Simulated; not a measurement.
`F[SiH](Cl)Cl` + `BCS` → `BCS[SiH](F)Cl` + HCl at 600 K and 1 bar (ligand exchange at the Si–Cl bond).

Calculated with an electronic-structure code (gas phase, PBE0-D4/def2-TZVP geometries, no zero-point term in ΔE). CCSD(T)/CBS adds triple-zeta CCSD(T) − MP2 to the extrapolated MP2 energy (def2 sets, frozen cores). This one scheme is used for every species. Each species was taken in one conformer, which may not be the lowest. Close contacts that the SMILES don't draw, and that count in the energies: S···B 2.11 Å in `BCS[SiH](F)Cl`.

| species | CCSD(T)/CBS energy (Eh) | H − E (kJ/mol) | S (J/(mol·K)) |
| --- | --- | --- | --- |
| `F[SiH](Cl)Cl` | -1309.19911 | 80.7 | 368.7 |
| `BCS` | -463.59975 | 191.8 | 367.6 |
| `BCS[SiH](F)Cl` | -1312.41493 | 241.3 | 479.4 |
| HCl | -460.38127 | 35.4 | 207.2 |

H − E and S are ideal-gas, rigid-rotor, harmonic terms from PBE0-D4/def2-TZVP, for one conformer and one mirror image of each species. 1 Eh = 2625.50 kJ/mol, R = 8.31446 J/(mol·K).

Question: By hand: ΔE, ΔH, ΔS and ΔG.

Answer: ΔE = (-1312.41493) + (-460.38127) − (-1309.19911) − (-463.59975) = 0.00266 Eh = 7.0 kJ/mol. Δ(H − E) = 241.3 + 35.4 − 80.7 − 191.8 = 4.2, so ΔH = 11.2 kJ/mol. ΔS = 479.4 + 207.2 − 368.7 − 367.6 = -49.7 J/(mol·K). ΔG = 11.2 − 600 × (-49.7)/1000 = 41.0 kJ/mol.

Question: By hand: the equilibrium constant, and the temperature at which ΔG would vanish if ΔH and ΔS stayed fixed.

Answer: log₁₀ K = −ΔG/(RT ln 10) = -3.6. ΔH and −TΔS have one sign here, so there is no such temperature.

TΔS isn't small against ΔH here. A doubt of 5 kJ/mol in ΔE shifts log₁₀ K by 0.4 here. Other conformers and mirror images would add mixing entropy, several J/(mol·K) or more a flexible species. These are equilibria of isolated gas molecules and say nothing of rates. Largest T1 diagnostic: 0.012 (customary marks: 0.02 for closed shells, 0.045 for open ones).

Wall-clock times of runs on species here (2 to 11 atoms): PBE0-D4/def2-TZVP relaxation (4 runs), 0.65 to 80 s each; PBE0-D4/def2-TZVP vibrational analysis (4 runs), 1.5 s to 4.2 min each. They ran on 2 to 4 threads of Arm Neoverse V1 (where recorded). Some hosts were shared, so the times are rough. The program was a development build.
